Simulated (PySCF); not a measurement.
Isomers of C6H12O3, one GFN2-xTB conformer each. Single-point energies are computed at PBE0/pcSseg-1 (PySCF, gas phase, no added dispersion term), electronic only.

Question: Rank them by PBE0/pcSseg-1 energy, lowest first (kJ/mol).
A. `[CH3:1][CH2:2][O:3][C:4](=[O:5])[CH2:6][CH2:7][O:8][CH3:9]` with C1–C2–O3–C4 -83°, C2–O3–C4–O5 1°, O3–C4–C6–C7 101°, C4–C6–C7–O8 -55°, C6–C7–O8–C9 -69°
B. `[CH3:1][O:2][C:3](=[O:4])[O:5][CH2:6][CH:7]([CH3:8])[CH3:9]` with C1–O2–C3–O4 1°, O2–C3–O5–C6 178°, C3–O5–C6–C7 -80°, O5–C6–C7–C8 -61°
C. `[CH3:1][CH2:2][CH2:3][O:4][C:5](=[O:6])[C@H:7]([CH3:8])[OH:9]` with C1–C2–C3–O4 175°, C2–C3–O4–C5 82°, C3–O4–C5–O6 1°, O4–C5–C7–C8 -74°, C5–C7–O9–H 25° (propyl lactate)
D. `[CH3:1][CH:2]([CH3:3])[CH:4]1[O:5][CH2:6][O:7][CH2:8][O:9]1` with C1–C2–C4–O5 58°, C2–C4–O5–C6 -176°, C4–O5–C6–O7 57°, O5–C6–O7–C8 -56°, C6–O7–C8–O9 56°
E. `[CH3:1][CH:2]([CH3:3])[O:4][C:5](=[O:6])[C@H:7]([CH3:8])[OH:9]` with C1–C2–O4–C5 155°, C2–O4–C5–O6 -1°, O4–C5–C7–C8 -71°, C5–C7–O9–H 21°

Answer: E (0.0), B (0.6), C (14.1), A (66.1), D (89.9).

As drawn, the lowest has a C=O bond, an O–H bond and a C(=O)–O unit, which the highest lacks. Neighbours about 10 kJ/mol apart or less (CC(C)OC(=O)[C@H](C)O and COC(=O)OCC(C)C) can change places with a better method, another conformer or zero-point energy. GFN2-xTB itself gives, in the same order: 47.3, 0.0, 59.3, 82.2, 51.3. GFN2-xTB puts COC(=O)OCC(C)C lowest instead; measured from each level's own lowest isomer, the values differ by up to 47.3 kJ/mol (CC(C)OC(=O)[C@H](C)O: 47.3 against 0.0).

Q: Which frontier levels, dipoles and rotational constants go with these structures?

A: 
```json
{"SMILES": "CC(C)OC(=O)[C@H](C)O", "HOMO (eV, PBE0/pcSseg-1)": "-7.80", "LUMO (eV)": "0.15", "dipole (D)": "3.27", "A, B, C (MHz)": "3115, 887.9, 853.7"}
{"SMILES": "COC(=O)OCC(C)C", "HOMO (eV, PBE0/pcSseg-1)": "-8.32", "LUMO (eV)": "1.23", "dipole (D)": "0.34", "A, B, C (MHz)": "3773, 798.2, 751.6"}
{"SMILES": "CCCOC(=O)[C@H](C)O", "HOMO (eV, PBE0/pcSseg-1)": "-7.82", "LUMO (eV)": "0.11", "dipole (D)": "2.96", "A, B, C (MHz)": "4060, 743.3, 684.8"}
{"SMILES": "CCOC(=O)CCOC", "HOMO (eV, PBE0/pcSseg-1)": "-7.50", "LUMO (eV)": "0.37", "dipole (D)": "2.65", "A, B, C (MHz)": "2916, 942.5, 803.2"}
{"SMILES": "CC(C)C1OCOCO1", "HOMO (eV, PBE0/pcSseg-1)": "-8.00", "LUMO (eV)": "1.53", "dipole (D)": "1.74", "A, B, C (MHz)": "3211, 1162, 1039"}
```

Q: As an exercise, what shares would exp(−E/RT) give at 298.15 K from these electronic energies alone (no entropy, no degeneracies)?

A: RT = 2.479 kJ/mol: CC(C)OC(=O)[C@H](C)O 55.7 %, COC(=O)OCC(C)C 44.1 %, CCCOC(=O)[C@H](C)O 0.2 %, CCOC(=O)CCOC under 0.1 %, CC(C)C1OCOCO1 under 0.1 %.

Timing: 5 timed runs behind this (PBE0/pcSseg-1 NMR shielding; inputs of 21 atoms) needed 47 to 61 s of wall time each (median 52 s), on one thread of Arm Neoverse V1 (where recorded). Some hosts were shared with other jobs.
